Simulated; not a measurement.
Fe3+, configuration [Ar] 3d5 (the NIST ground configuration).

Method: scalar-relativistic Kohn-Sham, SCAN, spin-polarised, spherical densities, finite nucleus; open shells are filled with parallel spins first; meta-GGA in the generalised Kohn-Sham scheme; Fermi nuclear charge, rms radius 3.7377 fm; computed with a radial shooting solver on a logarithmic mesh with Libxc functionals.

Energy parts (eV):
part                      energy
total                 -34584.316
kinetic                35001.917
electron-nucleus      -81847.976
Hartree                13766.470
exchange-correlation   -1504.727

Orbitals (lengths in bohr, moments of r in powers of bohr; r(max) is where P^2 peaks; r(90%) holds 90 % of the orbital's charge):
orbital,occ.,eigenvalue (eV),r(90%),r(max),<r^4>,<r>
1s up,1,-7060.442,0.104,0.03827,0.00005450,0.05847
1s down,1,-7060.458,0.104,0.03827,0.00005450,0.05847
2s up,1,-868.0982,0.414,0.2222,0.01236,0.2667
2s down,1,-864.3896,0.412,0.2219,0.01218,0.2659
2p up,3,-743.3724,0.386,0.1801,0.009526,0.2358
2p down,3,-740.6139,0.384,0.1797,0.009346,0.2349
3s up,1,-137.3093,1.20,0.6989,0.8747,0.8021
3s down,1,-129.4114,1.21,0.7002,0.9106,0.8084
3p up,3,-101.5963,1.29,0.7107,1.176,0.8418
3p down,3,-93.8112,1.31,0.7135,1.242,0.8509
3d up,5,-45.6739,1.62,0.6945,3.031,0.9708

The highest occupied level is 3d up at -45.674 eV. For comparison, the ionisation energy in NIST's Atomic Spectra Database is 54.91 eV (measured). In exact Kohn-Sham theory the highest level is minus the ionisation energy, but local and semilocal functionals leave it too shallow, through self-interaction and a potential that decays too fast; potentials with the right tail come closer. The spin density at the nucleus is -1.509 e/bohr^3 (1s -0.007, 2s -3.948, 3s 2.446). Spin moment in Bohr magnetons: 5. The density falls to 0.001 e/bohr^3 at r = 2.69 bohr. The electron density at the nucleus is 1.519e+04 e/bohr^3 (large components only).

Empty levels of this run are not shown, since the potential may be unsettled where no density lies.

The run behind this needed 0.2 s of wall time on one thread of Arm Neoverse N1. The host was shared with other jobs, which can slow a run.
